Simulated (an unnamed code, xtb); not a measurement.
System: GaCl, net charge 0, singlet state. SMILES: [Cl][Ga]

Atoms: Ga1, Cl2. Bonds: Ga1-Cl2.

Optimised bond lengths (Å) and angles (degrees) at several levels: GFN-FF with xtb; GFN1-xTB with xtb; B3LYP-D3(BJ)/def2-TZVP with the unnamed code; PBE0/def2-TZVP with the unnamed code; wB97X-V/def2-TZVP with the unnamed code.

```
coordinate  GFN-FF  GFN1-xTB  B3LYP-D3(BJ)/def2-TZVP  PBE0/def2-TZVP  wB97X-V/def2-TZVP
----------  ------  --------  ----------------------  --------------  -----------------
Ga1-Cl2      2.135     2.345                   2.239           2.216              2.210
```
